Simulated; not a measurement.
All-electron atom: Cm I in [Rn] 5f7 6d1 7s2. Calculated with a radial shooting solver on a logarithmic mesh with Libxc functionals: scalar-relativistic Kohn-Sham, Slater X-alpha with alpha = 0.584, spin-polarised, spherical densities, finite nucleus; open shells are filled with parallel spins first (spin-orbit coupling, left out, can overturn this in heavy ions); Fermi nuclear charge, rms radius 5.8153 fm.

Normalised radial functions P(r) = r R(r), r in bohr:

```
   r/bohr * 6d up (the largest magnitude, 0.586, reaches the edge; | marks zero)
 0.002381                             *
 0.002817                             *
 0.003305                             *
  0.00391                             *
 0.004625                             *
 0.005471                             *
 0.006472                             *
 0.007656                             *
 0.009057                             *
  0.01071                             *
  0.01267                             *
  0.01499                             *
  0.01774                             |*
  0.02098                             |*
  0.02482                             |*
  0.02936                             | *
  0.03473                             | *
  0.04108                             |  *
   0.0486                             |   *
  0.05749                             |    *
    0.068                             |    *
  0.08044                             |    *
  0.09516                             |    *
   0.1117                             |   *
   0.1321                             | *
   0.1563                            *|
   0.1848                         *   |
   0.2187                      *      |
   0.2587                      *      |
    0.306                       *     |
    0.362                           * |
   0.4282                             |  *
   0.5065                             |       *
   0.5992                             |          *
   0.7088                             |          *
   0.8384                             |      *
   0.9918                             *
    1.173                    *        |
    1.388             *               |
    1.642       *                     |
    1.942   *                         |
    2.297  *                          |
    2.718   *                         |
    3.215      *                      |
    3.773         *                   |
    4.463             *               |
    5.279                *            |
    6.245                    *        |
    7.387                       *     |
    8.739                         *   |
    10.34                           * |
    12.23                            *|
    14.47                            *|
    17.11                             *
    20.24                             *
```

6d up: eigenvalue -1.269 eV, 3 radial nodes at r = 0.146, 0.387, 0.984 bohr, <r> = 3.29 bohr, 90 % of the charge inside 5.41 bohr.

Run time: the calculation behind this took 0.44 s (wall time) on one thread (processor not recorded).
